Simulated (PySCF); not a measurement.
A mixed set of molecules.

All values: CAM-B3LYP/def2-SVPD (PySCF) at PBE0-D3(BJ)/def2-SVP geometries, gas phase, one conformer each. Core orbitals are frozen in the response; Δα² is half the sum of the squared differences of the principal polarisabilities. The calculation is non-relativistic, for germanium and selenium too.

Question: Rank by vertical ionisation energy (ΔSCF), lowest first.
A. `CN[Si@@H](N)C[SiH3]`
B. `ClC(Cl)[C@H]1CO1`
C. `C1CCC[Se]CC1`

Answer: C (8.01 eV), A (8.65 eV), B (10.76 eV).

Question: Rank by HOMO–LUMO gap, highest first.
A. `[F][Cu]<-[PH3]`
B. `[H][Ge]([H])([C]#C)[C]#C`
C. `[C@@H]1(C(Cl)Cl)OC1`
D. `C1CCC[Se]CC1`
E. `CN[Si@@H](N)C[SiH3]`
F. `Clc1cccc2ccccc12`

Answer: C (10.59 eV), B (10.26 eV), E (9.12 eV), A (8.92 eV), D (8.22 eV), F (7.04 eV).

Question: Rank by HOMO energy, lowest first.
A. `[F][Cu]<-[PH3]`
B. `C1CCC[Se]CC1`
C. `ClC(Cl)[C@H]1CO1`
D. `C#[C][GeH2][C]#C`
E. `Clc1cccc2ccccc12`
F. `CN[Si@@H](N)C[SiH3]`

Answer: C (-9.87 eV), D (-9.48 eV), A (-8.82 eV), F (-7.97 eV), E (-7.57 eV), B (-7.18 eV).

All values together:

| SMILES | formula | μ (D) | HOMO (eV) | LUMO (eV) | α (Å³) | Δα (Å³) | electrons | α per electron (Å³) | ΔSCF removal energy (eV) |
| --- | --- | --- | --- | --- | --- | --- | --- | --- | --- |
| CN[Si@@H](N)C[SiH3] | C2H12N2Si2 | 1.42 | -7.97 | 1.15 | 14.02 | 2.72 | 66 | 0.212 | 8.65 |
| Clc1cccc2ccccc12 | C10H7Cl | 1.72 | -7.57 | -0.52 | 19.33 | 13.87 | 84 | 0.230 | – |
| ClC(Cl)[C@H]1CO1 | C3H4Cl2O | 1.44 | -9.87 | 0.72 | 9.71 | 2.10 | 64 | 0.152 | 10.76 |
| [F][Cu]<-[PH3] | CuFH3P | 7.67 | -8.82 | 0.10 | 7.02 | 2.58 | 56 | 0.125 | – |
| [H][Ge]([H])([C]#C)[C]#C | C4H4Ge | 0.15 | -9.48 | 0.78 | 10.71 | 4.97 | 60 | 0.179 | – |
| C1CCC[Se]CC1 | C6H12Se | 1.87 | -7.18 | 1.03 | 14.33 | 3.13 | 82 | 0.175 | 8.01 |

Conformers: `[CH3:1][NH:2][Si@@H:3]([NH2:4])[CH2:5][SiH3:6]` with C1–N2–Si3–N4 145°, N2–Si3–N4–H 156° and -59°, N2–Si3–C5–Si6 29°; `[Cl:1][CH:2]([Cl:3])[C@H:4]1[CH2:5][O:6]1` with Cl1–C2–C4–C5 96°; `[CH2:1]1[CH2:2][CH2:3][CH2:4][Se:5][CH2:6][CH2:7]1` with C7–C1–C2–C3 -73°, C1–C2–C3–C4 57°, C2–C3–C4–Se5 -80°, C3–C4–Se5–C6 78°.

A dash marks a removal energy that wasn't run or isn't settled.

Question: How closely does the mean polarisability follow the number of electrons in this set?

Answer: The correlation coefficient is 0.89; α per electron runs from 0.125 to 0.230 Å³.

Time and hardware: 6 timed runs behind this (TDDFT CAM-B3LYP/def2-SVPD; inputs of 6 to 19 atoms) needed 9.9 s to 4.2 min of wall time each (median 1.8 min), on 1 to 2 threads of various Arm Neoverse and Intel Xeon processors (where recorded). Some hosts were shared, so the times are rough.
